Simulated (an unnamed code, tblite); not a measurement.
Forces on Cu(amdMe)(C2H4) (C₆H₁₃CuN₂) at its PBE-D4/def2-SVP geometry. The state is a singlet with charge 0.

The xTB rows come from tblite. The restricted singlet is unstable towards broken spin symmetry in Hartree–Fock (as tested in another run); at PBE-D4/def2-TZVP, r2SCAN-D4/def2-TZVP this wasn't settled.

GFN2-xTB (tblite), largest force 1.09 eV/Å:

```xyz
22
positions Å, forces eV/Å
Cu   -0.407   -1.068   -0.688    0.153    0.420    0.263
N     1.065    0.263   -0.397   -0.952   -0.035    0.529
C     2.390    0.663   -0.781    0.628    0.192   -0.191
C     0.330    0.876    0.539   -0.136   -0.357   -0.257
C     0.772    2.081    1.331    0.036    0.343    0.252
N    -0.870    0.303    0.697    0.939   -0.076   -0.521
C    -1.841    0.759    1.650   -0.456    0.238    0.444
H     2.447    1.708   -1.175   -0.196   -0.494    0.246
H     2.753    0.002   -1.593   -0.313    0.246    0.403
H     3.140    0.590    0.046   -0.508    0.004   -0.297
H     0.124    2.953    1.102    0.324   -0.519    0.048
H     1.820    2.362    1.120   -0.584   -0.227    0.068
H     0.671    1.887    2.419    0.055    0.012   -0.605
H    -2.779    0.179    1.534    0.532    0.204   -0.058
H    -2.114    1.837    1.529    0.269   -0.527   -0.055
H    -1.519    0.634    2.715    0.007    0.022   -0.607
C    -1.577   -2.572   -1.275    0.550    0.278   -0.079
C    -0.353   -2.596   -1.967   -0.342    0.296    0.428
H    -1.754   -3.237   -0.412    0.140    0.355   -0.671
H    -2.484   -2.150   -1.740    0.634   -0.379    0.227
H    -0.273   -2.193   -2.992   -0.143   -0.364    0.666
H     0.458   -3.280   -1.663   -0.635    0.369   -0.231
```

PBE-D4/def2-TZVP (unnamed code), largest force 0.47 eV/Å:

```
Cu -0.018 -0.042 -0.029
N -0.297 -0.020 0.167
C 0.431 0.150 -0.102
C -0.003 0.052 0.001
C 0.041 0.156 0.112
N 0.290 -0.028 -0.176
C -0.292 0.159 0.320
H -0.059 -0.270 0.105
H -0.135 0.164 0.226
H -0.226 0.003 -0.192
H 0.161 -0.230 0.050
H -0.270 -0.093 0.037
H 0.026 0.037 -0.276
H 0.280 0.143 0.003
H 0.091 -0.275 -0.007
H -0.050 0.012 -0.290
C -0.047 -0.053 -0.019
C 0.006 -0.055 -0.049
H 0.070 0.211 -0.267
H 0.294 -0.122 0.140
H -0.035 -0.115 0.326
H -0.259 0.218 -0.081
```

r2SCAN-D4/def2-TZVP (unnamed code), largest force 0.63 eV/Å:

```
Cu -0.021 -0.054 -0.034
N -0.465 0.037 0.311
C 0.578 0.229 -0.115
C -0.084 -0.154 -0.132
C 0.083 0.249 0.173
N 0.499 0.021 -0.243
C -0.360 0.252 0.440
H -0.082 -0.477 0.190
H -0.234 0.296 0.402
H -0.388 0.016 -0.350
H 0.281 -0.422 0.089
H -0.494 -0.163 0.073
H 0.031 0.063 -0.504
H 0.492 0.257 0.012
H 0.155 -0.489 0.010
H -0.103 0.034 -0.509
C 0.058 -0.018 -0.048
C -0.072 -0.016 0.026
H 0.128 0.354 -0.444
H 0.498 -0.196 0.230
H -0.065 -0.185 0.548
H -0.435 0.365 -0.125
```

Wall times with 22 atoms in the input: PBE-D4/def2-TZVP single point in the unnamed code, 2.6 s on one NVIDIA H100 GPU, with 2 threads; r2SCAN-D4/def2-TZVP single point in the unnamed code, 3 s on one NVIDIA H100 GPU, with 2 threads. They ran on 2 threads of AMD EPYC 7R13, plus one NVIDIA H100 GPU. The times give a sense of scale, and aren't a controlled comparison. The hosts and some GPUs were shared, so the times are rough. The unnamed code was a development build.
